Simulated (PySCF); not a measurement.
A survey of 19F NMR shifts

Equivalent nuclei averaged, single conformer, no relativistic terms, no solvent model. Shieldings: GIAO PBE0/pcSseg-1; geometry from GFN2-xTB; PySCF 2.14.

Shieldings were converted by a linear fit to measured shifts: 19F (scatter 6.0 ppm rms, 7.0 ppm with the 5 outliers that the fit left out vs CFCl3, solution or neat liquid, with a term for F on sp3 carbon). A few per cent of atoms miss by over 2 rms, more outside the fitted compound classes.

(1) Give the 19F shifts of `C=CC[C@](C)(OC)C(=O)F`.

(2) Match the shifts 25.3, 5.3, -64.7, -200.2 ppm to `CC[C@@H](F)C(=O)OC1CC1`, `CO/C(F)=C/C(=O)Cl`, `CO/C=C(/C(=O)F)C(C)C`, `CO[C@@H]1C[C@]1(C)C(=O)F`.

Answers

(1) 
```
             compound           environment  δ (ppm)
C=CC[C@](C)(OC)C(=O)F  fluorine bonded to C     22.0
```

(2) 25.3: CO[C@@H]1C[C@]1(C)C(=O)F (fluorine bonded to C); 5.3: CO/C=C(/C(=O)F)C(C)C (fluorine bonded to C); -64.7: CO/C(F)=C/C(=O)Cl (vinylic fluorine); -200.2: CC[C@@H](F)C(=O)OC1CC1 (fluorine on an sp3 carbon).

Cost: 5 timed runs behind this (PBE0/pcSseg-1 NMR shielding; inputs of 12 to 21 atoms) needed 44 s to 4.8 min of wall time each (median 47 s), on one thread of Arm Neoverse V1 (where recorded). Some hosts were shared with other jobs, which can slow a run.
